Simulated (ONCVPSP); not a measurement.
# What one change does to a pseudopotential (francium, ONCV)

```
Element                 : Fr (Z = 87)
Generator               : ONCVPSP 4.0.1
Type                    : optimised norm-conserving Vanderbilt (ONCV)
Functional              : PBE
Relativity              : scalar-relativistic
Frozen core             : [Xe] 4f14 5d10 6s2
Valence charge          : 7
Reference configuration : 6p6 7s0.75 7p0.25
Partial waves           : 7s: rc 4.00 bohr, ncon 4, nbas 8, qcut 1.5 1/bohr, 2 projectors, debl 3.4 Ha; 6p+7p: rc 3.80 bohr, ncon 4, nbas 7, qcut 4.1 1/bohr, 2 projectors; d scattering state at 0.05 Ha: rc 4.00 bohr, ncon 4, nbas 9, qcut 2 1/bohr, 3 projectors, debl 1.7 Ha; f scattering state at 0.2 Ha: rc 3.80 bohr, ncon 5, nbas 10, qcut 3 1/bohr, local
Local potential         : the f channel
Core correction         : Teter function, fcfact 2.5, rcfact 1.8
```

Change: core correction Teter function, fcfact 2.5, rcfact 1.62.

Cutoffs: the cutoffs (Ha) at which the residual kinetic energy of the hardest occupied pseudo-wave falls to 1 and 0.1 mHa per electron; they do not see the model core or the augmentation charge, which bear on the density cutoff. Errors are all-electron minus pseudo energies relative to the spin-unpolarised reference configuration.

Question: How do hardness, ghosts and transferability respond?

Answer: The potential gets neither clearly harder nor softer (3.4 Ha and 4.3 Ha → 3.4 Ha and 4.3 Ha); both files keep a bound ghost (p, s); of the 4 tests that both files solve, the error grows in 0 and shrinks in 4 by more than 15 % and 0.3 meV (median size 7.1 → 3.1 meV). A model core, the more so a compact one, raises the density cutoff, which this test does not measure.

| quantity | base | changed |
| --- | --- | --- |
| cutoff, loose | 3.4 Ha | 3.4 Ha |
| cutoff, tight | 4.3 Ha | 4.3 Ha |
| bound ghosts | s, p | s, p |
| GHOST(+) flags under 300 eV | s at 86.8 eV, d at 127.0 eV | s at 86.8 eV, d at 127.0 eV |
| error for 6p6 7s1 7p0, meV [ΔE -0.39 eV] | -1.3 | -0.6 |
| error for 6p6 7s0 7p0, meV [ΔE 3.64 eV] | -22 | -6.4 |
| error for 6p6 7s0.5 7p0, meV [ΔE 1.14 eV] | -2.2 | -0.4 |
| error for 6p6 7s0 7p1, meV [ΔE 1.21 eV] | -12 | -5.6 |
| s: phases at 4.05 bohr within 0.05 rad from the reference energy up to (Ha; the scan ends near 5) | 1.0 | 1.0 |
| p: phases at 3.86 bohr within 0.05 rad from the reference energy up to (Ha; the scan ends near 5) | 0.3 | 0.3 |
| d: phases at 4.05 bohr within 0.05 rad from the reference energy up to (Ha; the scan ends near 5) | 4.6 | 4.6 |
| f: phases at 3.86 bohr within 0.05 rad from the reference energy up to (Ha; the scan ends near 5) | 0.3 | 0.3 |
| rms error of d²Exc/dni dnj with the model core, mHa | 1.38 | 0.43 |

Base: The cutoffs count occupied waves only; projector 2 of the s channel, the hardest unoccupied one, needs 18 Ha at the loose tolerance. Changed file: The cutoffs count occupied waves only; projector 2 of the s channel, the hardest unoccupied one, needs 18 Ha at the loose tolerance. A true bound ghost makes a file unfit for plane-wave use even where its test errors are small: the radial tests pick states by their node count and pass the ghost by.

Cost: two timed runs behind this needed 10 s of wall time each, on one thread (processor not recorded).
